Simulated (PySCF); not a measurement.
## ²⁹Si chemical shifts

[PySCF: σ from GIAO-PBE0/pcSseg-1; coordinates at the GFN2-xTB level; averaged over atoms made equivalent by symmetry, fast rotation or ring inversion; one computed conformer; non-relativistic Hamiltonian; no solvent model]

Shieldings were converted by a linear fit to measured shifts: ²⁹Si (scatter 8.9 ppm rms, 25.8 ppm with the 6 outliers that the fit left out vs TMS, solution or neat liquid). A few per cent of atoms miss by over 2 rms, more outside the fitted compound classes.

Task: Give the ²⁹Si shifts of `N#C[SiH2]O[SiH](O[SiH3])O[SiH3]`, `C[Si@@H](O)[Si@@](C)(F)O[SiH3]`, `C=C(C(N)=O)[Si@@H](O)[SiH2]NC`, `C#C[SiH2]/C=C/C(F)(F)F`.

Result: 
```json
{"compound": "[N:1]#[C:2][SiH2:3][O:4][SiH:5]([O:6][SiH3:7])[O:8][SiH3:9]", "environment": "Si7/9: silicon bonded to O, 3 H (×2)", "δ (ppm)": "-40.8"}
{"compound": "[N:1]#[C:2][SiH2:3][O:4][SiH:5]([O:6][SiH3:7])[O:8][SiH3:9]", "environment": "Si3: silicon bonded to C, O, 2 H", "δ (ppm)": "-59.0"}
{"compound": "[N:1]#[C:2][SiH2:3][O:4][SiH:5]([O:6][SiH3:7])[O:8][SiH3:9]", "environment": "Si5: silicon bonded to 3 O, H", "δ (ppm)": "-70.2"}
{"compound": "[CH3:1][Si@@H:2]([OH:3])[Si@@:4]([CH3:5])([F:6])[O:7][SiH3:8]", "environment": "Si4: silicon bonded to C, F, O, Si", "δ (ppm)": "-5.4"}
{"compound": "[CH3:1][Si@@H:2]([OH:3])[Si@@:4]([CH3:5])([F:6])[O:7][SiH3:8]", "environment": "Si2: silicon bonded to C, O, Si, H", "δ (ppm)": "-20.0"}
{"compound": "[CH3:1][Si@@H:2]([OH:3])[Si@@:4]([CH3:5])([F:6])[O:7][SiH3:8]", "environment": "Si8: silicon bonded to O, 3 H", "δ (ppm)": "-43.2"}
{"compound": "[CH2:1]=[C:2]([C:3]([NH2:4])=[O:5])[Si@@H:6]([OH:7])[SiH2:8][NH:9][CH3:10]", "environment": "Si6: silicon bonded to C, O, Si, H", "δ (ppm)": "-18.4"}
{"compound": "[CH2:1]=[C:2]([C:3]([NH2:4])=[O:5])[Si@@H:6]([OH:7])[SiH2:8][NH:9][CH3:10]", "environment": "Si8: silicon bonded to N, Si, 2 H", "δ (ppm)": "-56.2"}
{"compound": "C#C[SiH2]/C=C/C(F)(F)F", "environment": "silicon bonded to 2 C, 2 H", "δ (ppm)": "-64.2"}
```

Task: Match the shifts -11.3, -23.4, -48.7, -65.3, -79.7, -121.1 ppm to `C=CCn1nc(F)cc1[SiH3]`, `CC(C)(C)O[SiH2]C#N`, `CO/C=C(\Cl)[C@H]1OC(=O)[SiH2]1`, `C#CC(=C)[SiH2]C(F)(F)F`, `CC1=CC(F)=C[Si]1(F)F`, `C=C1[SiH2][C@H]1C(F)=C(F)F`.

Result: -11.3: CO/C=C(\Cl)[C@H]1OC(=O)[SiH2]1 (silicon bonded to 2 C, 2 H, in a 4-membered ring); -23.4: CC1=CC(F)=C[Si]1(F)F (silicon bonded to 2 C, 2 F, in a 5-membered ring); -48.7: C#CC(=C)[SiH2]C(F)(F)F (silicon bonded to 2 C, 2 H); -65.3: CC(C)(C)O[SiH2]C#N (silicon bonded to C, O, 2 H); -79.7: C=CCn1nc(F)cc1[SiH3] (silicon bonded to C, 3 H); -121.1: C=C1[SiH2][C@H]1C(F)=C(F)F (silicon bonded to 2 C, 2 H, in a 3-membered ring).

Time and hardware: 10 timed runs behind this (PBE0/pcSseg-1 NMR shielding; inputs of 14 to 22 atoms) took 24 s to 2.2 min of wall time each (median 84 s), on one thread of various Arm Neoverse and Intel Xeon processors (where recorded). Some hosts were shared, so the times are rough.
